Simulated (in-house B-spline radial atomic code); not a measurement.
**How G0W0 and RPA depend on the start: Ac6+**

Configuration [Xe] 4f14 5d10 6s2 6p3, highest spin. Computed with an all-electron radial atomic-structure program (B-spline basis): all electrons, scalar-relativistic (spin-free one-electron X2C), finite nucleus, each spin shell either full or empty, empty states to l = 9 with an (l + 1/2)⁻⁴ tail; G0W0 by contour deformation at full frequency.

Without the two-electron picture change, the correlation of inner shells comes somewhat too large for so heavy an element.

Spin-orbit coupling, left out, splits p levels strongly here.

```json
{"start": "Hartree-Fock", "mean-field 6p up (eV)": "-83.81", "G0W0 (eV)": "-84.73", "QP weight": "0.975", "RPA correlation (Eh)": "-7.1993"}
{"start": "LDA VWN5", "mean-field 6p up (eV)": "-77.95", "G0W0 (eV)": "?", "QP weight": "?", "RPA correlation (Eh)": "?"}
{"start": "PBE", "mean-field 6p up (eV)": "-77.79", "G0W0 (eV)": "-84.45", "QP weight": "0.947", "RPA correlation (Eh)": "-7.6268"}
{"start": "PBE0", "mean-field 6p up (eV)": "-79.56", "G0W0 (eV)": "-84.53", "QP weight": "0.960", "RPA correlation (Eh)": "-7.5113"}
{"start": "r2SCAN", "mean-field 6p up (eV)": "-78.39", "G0W0 (eV)": "-84.54", "QP weight": "0.953", "RPA correlation (Eh)": "-7.5492"}
{"start": "HSE06", "mean-field 6p up (eV)": "-79.06", "G0W0 (eV)": "-84.53", "QP weight": "0.957", "RPA correlation (Eh)": "-7.5186"}
{"start": "B3LYP (VWN-RPA)", "mean-field 6p up (eV)": "-79.07", "G0W0 (eV)": "-84.54", "QP weight": "0.957", "RPA correlation (Eh)": "-7.5352"}
{"start": "SCAN", "mean-field 6p up (eV)": "-78.53", "G0W0 (eV)": "-84.52", "QP weight": "0.954", "RPA correlation (Eh)": "-7.5542"}
{"start": "TPSS", "mean-field 6p up (eV)": "-77.86", "G0W0 (eV)": "-84.49", "QP weight": "0.948", "RPA correlation (Eh)": "-7.6089"}
{"start": "BHandHLYP", "mean-field 6p up (eV)": "-80.98", "G0W0 (eV)": "?", "QP weight": "?", "RPA correlation (Eh)": "?"}
{"start": "CAM-B3LYP", "mean-field 6p up (eV)": "-80.87", "G0W0 (eV)": "-84.60", "QP weight": "0.965", "RPA correlation (Eh)": "-7.4964"}
{"start": "LC-wPBE", "mean-field 6p up (eV)": "-82.50", "G0W0 (eV)": "-84.61", "QP weight": "0.969", "RPA correlation (Eh)": "-7.5128"}
{"start": "wB97X", "mean-field 6p up (eV)": "-81.75", "G0W0 (eV)": "-84.56", "QP weight": "0.968", "RPA correlation (Eh)": "-7.4814"}
{"start": "PBEsol", "mean-field 6p up (eV)": "-77.86", "G0W0 (eV)": "-84.44", "QP weight": "0.947", "RPA correlation (Eh)": "-7.6291"}
{"start": "BLYP", "mean-field 6p up (eV)": "-77.47", "G0W0 (eV)": "-84.46", "QP weight": "0.946", "RPA correlation (Eh)": "-7.6278"}
{"start": "r2SCAN0", "mean-field 6p up (eV)": "-80.00", "G0W0 (eV)": "-84.59", "QP weight": "0.962", "RPA correlation (Eh)": "-7.4581"}
{"start": "LDA exchange-only", "mean-field 6p up (eV)": "-76.72", "G0W0 (eV)": "-84.51", "QP weight": "0.944", "RPA correlation (Eh)": "-7.6308"}
```

(1) What G0W0 level, weight and RPA correlation energy follow from the LDA VWN5 start?

(2) What G0W0 level, weight and RPA correlation energy follow from the BHandHLYP start?

(3) How much of the dependence on the start does G0W0 remove?

## Answers

(1) G0W0 level -84.46 eV, weight 0.947, RPA correlation -7.6324 hartree.

(2) G0W0 level -84.62 eV, weight 0.966, RPA correlation -7.4029 hartree.

(3) The mean-field levels span 7.09 eV and the G0W0 levels 0.288 eV. Against 79 ± 2 eV (NIST, tabulated theory) the G0W0 removal energies are off by +5.44 to +5.73 eV, with spin-orbit coupling, Breit and QED terms left out.

Cost: 14 timed runs behind this took 13 to 18 s of wall time each (median 16 s), on one thread (processor not recorded).
